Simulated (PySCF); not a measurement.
Isomers of C2H9PSn. Method used: PBE0-D3(BJ)/def2-SVP geometry optimisation, gas phase, def2 core potentials past Kr in PySCF. Energies are electronic, without zero-point or thermal terms, for one conformer each. No frequencies were run at this level. Point groups hold within 0.08 Å.

Task: Rank from lowest to highest electronic energy at this level (kJ/mol).
A. Sn(PMe2)H3 (`[H][Sn]([H])([H])[P](C)C`)
B. `[CH3:1][CH2:2][SnH2:3][PH2:4]` with C1–C2–Sn3–P4 -176°, C2–Sn3–P4–H 168° and 75°

Result: A (0.0), B (2.4).

Neighbours about 10 kJ/mol apart or less ([H][Sn]([H])([H])[P](C)C and C[CH2][SnH2][PH2]) can change places with a better method, another conformer or zero-point energy.

| SMILES | E (Eh) | E rel (kJ/mol) | dipole (D) | point group | A, B, C (MHz) |
| --- | --- | --- | --- | --- | --- |
| [H][Sn]([H])([H])[P](C)C | -636.87682 | 0.0 | 1.30 | near Cs | 5216, 1480, 1302 |
| C[CH2][SnH2][PH2] | -636.87591 | 2.4 | 1.18 | – | 6588, 1438, 1233 |

Run times: of two timed runs behind this (PBE0-D3(BJ)/def2-SVP geometry optimisation; inputs of 13 atoms), the shorter took 30 s of wall time and the longer 52 s, on one thread of Arm Neoverse V2 (where recorded). Some hosts were shared with other jobs, which can slow a run.
